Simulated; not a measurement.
Reaction (redistribution): `B[Si]1(O)CN1` + `[SiH3]N[SiH2]Cl` → `B[SiH2]N[SiH3]` + `O[Si]1(Cl)CN1`

Computed with an electronic-structure code on PBE0-D4/def2-TZVP structures; ΔE is electronic, products minus reactants. CBS: MP2 limit from def2 TZ/QZ plus the TZ coupled-cluster correction, frozen cores. Functionals use def2-TZVPP. B3LYP here is the variant with VWN-RPA as its local correlation; programs differ in this. One conformer a species, not always the lowest.

(1) Is it downhill or uphill in electronic energy at CCSD(T)/CBS, and by how much? (Estimate.)

(2) What do these levels give: B3LYP-D4, ωB97M-V, B2PLYP, r2SCAN, PBE0, B3LYP, MP2/def2-TZVPP, SCS-MP2/def2-TZVPP, CCSD(T)/def2-TZVPP, SCS-MP2/def2-QZVPP, MP2/CBS(def2), CCSD/CBS(def2)? (An estimate is asked.)

Largest T1 diagnostic among the species: 0.014.

## Answers

(1) The calculation gave: Uphill: ΔE = +15.7 kJ/mol.

(2) Computed: B3LYP-D4 17.7, ωB97M-V 14.7, B2PLYP 17.1, r2SCAN 17.1, PBE0 16.2, B3LYP 18.0, MP2/def2-TZVPP 16.1, SCS-MP2/def2-TZVPP 15.2, CCSD(T)/def2-TZVPP 15.1, SCS-MP2/def2-QZVPP 15.5, MP2/CBS(def2) 16.6, CCSD/CBS(def2) 14.3 kJ/mol.

From PBE to PBE0 (25 % exact exchange), in def2-TZVPP and without D4, ΔE moves by −5.1 kJ/mol. In def2-TZVPP, CCSD(T) changes the Hartree–Fock value by +3.7 kJ/mol (the triples alone add +1.3 kJ/mol) and MP2 changes it by +4.7 kJ/mol.

Wall-clock times of runs on species here (9 to 12 atoms): PBE0-D4/def2-TZVPP single point (4 runs), 2.2 to 3.2 s each; PBE0-D4/def2-TZVP vibrational analysis (3 runs), 1.9 to 2.2 min each. They ran on 2 to 4 threads of Arm Neoverse V1 or Arm Neoverse V2 (where recorded). Some hosts were shared, so the times are rough. The program was a development build.
